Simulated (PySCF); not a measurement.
Gas-phase reaction: 2 SnF3 + 2 SnH3F + 2 H2O → 4 SnH2F2 + H2O2

Computed with PySCF and rigid-rotor harmonic-oscillator thermochemistry at 1 bar. S°(298 K) at PBE0/def2-TZVP differs from the NASA 1993 table for H2O2 (-8 J/mol/K); whether the harmonic model or the table's entry is off was not settled. † marks an energy on the PBE0/def2-TZVP geometry and frequencies. MP2 and CCSD(T) freeze the core. Open shells (unrestricted): SnF3 (multiplicity 2); the rest are closed-shell singlets. B3LYP is the form with VWN-RPA correlation. Sn: scalar-relativistic def2 core potential, no spin-orbit coupling. No R ln 2 is added for the mirror-image form of H2O2. SnF3, SnH3F, SnH2F2: computed as isolated molecules; such fragments, hydroxides, amides, oligomers or adducts are transient or little studied in the gas. MP2 isn't extrapolated to the basis-set limit; its ΔH°(298 K) is 129.3 kJ in def2-SVP and 150.2 kJ in def2-TZVPP. CCSD(T) isn't extrapolated to the basis-set limit; its ΔH°(298 K) is 107.4 kJ in def2-SVP and 130.0 kJ in def2-TZVPP. The harmonic model lacks anharmonicity and excited electronic states, which grow with temperature; levels with a mode under 35 cm⁻¹ are left out. Internal rotation in H2O2 is treated as a harmonic vibration of one conformer, which makes the entropy rough.

| level | ΔE electronic, kJ | ΔH°(298 K), kJ | ΔS°(298 K), J/K | ΔG°(800 K), kJ |
|---|---|---|---|---|
| B3LYP/def2-TZVP† | 163 | 153 | -144 | 267 |
| BLYP/def2-TZVP† | 177 | 167 | -144 | 281 |
| CCSD(T)/def2-SVP† | 117 | 107 | -144 | 221 |
| CCSD(T)/def2-TZVPP† | 140 | 130 | -144 | 244 |
| M06-2X/def2-TZVP† | 157 | 147 | -144 | 261 |
| MP2/def2-SVP† | 139 | 129 | -144 | 243 |
| MP2/def2-TZVPP† | 160 | 150 | -144 | 264 |
| PBE0/def2-QZVP† | 167 | 157 | -144 | 271 |
| r2SCAN/def2-TZVP† | 163 | 153 | -144 | 267 |
| ωB97M-V/def2-TZVP† | 140 | 130 | -144 | 244 |
ΔH° is lowest at CCSD(T)/def2-SVP† and highest at BLYP/def2-TZVP†. No reference value is set beside these.
